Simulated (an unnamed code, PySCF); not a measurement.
Species: C₂H₆Cl₂Si (charge 0, singlet). 
Coordinates optimised at B3LYP-D3(BJ)/def2-TZVP (unnamed code):
```xyz
11

C      1.3854    -1.5039    -0.2127
Si    -0.0233    -0.3285     0.0601
C     -1.5720    -1.1285     0.6940
Cl     0.5752     1.1190     1.4129
Cl    -0.4522     0.6172    -1.7303
H      1.1060    -2.2652    -0.9436
H      2.2631    -0.9743    -0.5841
H      1.6508    -1.9991     0.7234
H     -2.3596    -0.3877     0.8331
H     -1.9258    -1.8805    -0.0142
H     -1.3809    -1.6143     1.6529
```
Charge 0, spin multiplicity 1.

Dipole moments at this geometry, in debye (magnitudes).

```json
[
 {"level": "BLYP/def2-TZVPD", "program": "unnamed code", "dipole (D)": "2.37"},
 {"level": "r2SCAN/def2-TZVPD", "program": "unnamed code", "dipole (D)": "2.43"},
 {"level": "B97M-V/def2-TZVPD", "program": "unnamed code", "dipole (D)": "2.43"},
 {"level": "B3LYP/def2-TZVPD", "program": "unnamed code", "dipole (D)": "2.42"},
 {"level": "r2SCAN0/def2-TZVPD", "program": "unnamed code", "dipole (D)": "___"},
 {"level": "M06-2X/def2-TZVPD", "program": "PySCF", "dipole (D)": "2.47"},
 {"level": "HSE06/def2-TZVPD", "program": "unnamed code", "dipole (D)": "2.45"},
 {"level": "wB97M-V/def2-TZVPD", "program": "unnamed code", "dipole (D)": "2.41"},
 {"level": "CCSD(T)/aug-cc-pV(D+d)Z", "program": "unnamed code", "dipole (D)": "___"}
]
```

### Question
What belongs in the gaps?

### Answer

- r2SCAN0/def2-TZVPD, dipole (D): 2.47
- CCSD(T)/aug-cc-pV(D+d)Z, dipole (D): 2.37
